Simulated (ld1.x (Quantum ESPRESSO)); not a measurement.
## terbium (Tb) TM: all-electron and pseudo phase curves

* Element: Tb
* Generator: ld1.x (Quantum ESPRESSO) 7.5
* Type: norm-conserving Troullier–Martins (Kleinman–Bylander form)
* Functional: BLYP
* Relativity: scalar-relativistic
* Frozen core: [Xe]
* Valence charge: 11
* Reference configuration: 4f9 5d0 6s2 6p0
* Partial waves: 6p (bound, empty): rc 3.10 bohr; 5d (bound, empty): rc 2.45 bohr; 4f (bound): rc 1.10 bohr; 6s (bound): rc 3.40 bohr
* Local potential: the s channel
* Core correction: Bessel-smoothed model core inside 1.15 bohr

The phase is arctan(r·u′/u) with u = r·R(r), unwrapped; energies in Ry, scanned from -2 to 5 Ry. A pole is an energy at which the radial function vanishes at the test radius. The pseudo phase is shifted by a multiple of π to meet the all-electron one at the reference energy, and phase errors are pseudo minus all-electron; the curves can meet again beyond the range given. Levels narrower than the energy grid can be missing from the lists of poles.

For each channel, where are the poles, and over which energies does the pseudopotential scatter like the atom?

```
channel  radius (bohr)  reference energy (Ry)  poles, all-electron  poles, pseudo  unbroken range about the reference energy with phases within 0.05 rad  phase error 1 Ry above the reference energy (rad)
      s           3.69                  -0.26                 0.82     0.76, 3.52                                                              below 1.4                                             -0.015
      p           3.69                  -0.08          -1.78, 1.69           1.36                                                            -1.6 to 0.3                                             -0.056
      d           3.69                  -0.09           0.27, 3.34     0.28, 4.20                                                              below 0.9                                             +0.054
      f           3.69                  -0.21          -0.19, 2.24    -0.19, 3.27                                                              below 0.3                                             +0.284
```

Note: ghost state, extra bound levels that the all-electron valence spectrum of the same l lacks: p at -170.4 eV. A true bound ghost makes a file unfit for plane-wave use.

Phases in the s channel:

```tsv
E (Ry)	all-electron	pseudo
-2.00	1.345	1.343
-1.52	1.294	1.292
-1.04	1.188	1.185
-0.56	0.809	0.806
-0.08	-0.931	-0.934
0.40	-1.444	-1.452
0.88	-1.582	-1.601
1.36	-1.669	-1.716
1.84	-1.765	-1.951
2.32	-1.956	-3.852
2.80	-2.883	-4.543
3.28	-4.268	-4.673
3.76	-4.521	-4.748
4.24	-4.612	-4.831
4.72	-4.663	-5.033
```

Cost: the calculation behind this needed 3.2 s (wall time) on one thread (processor not recorded).
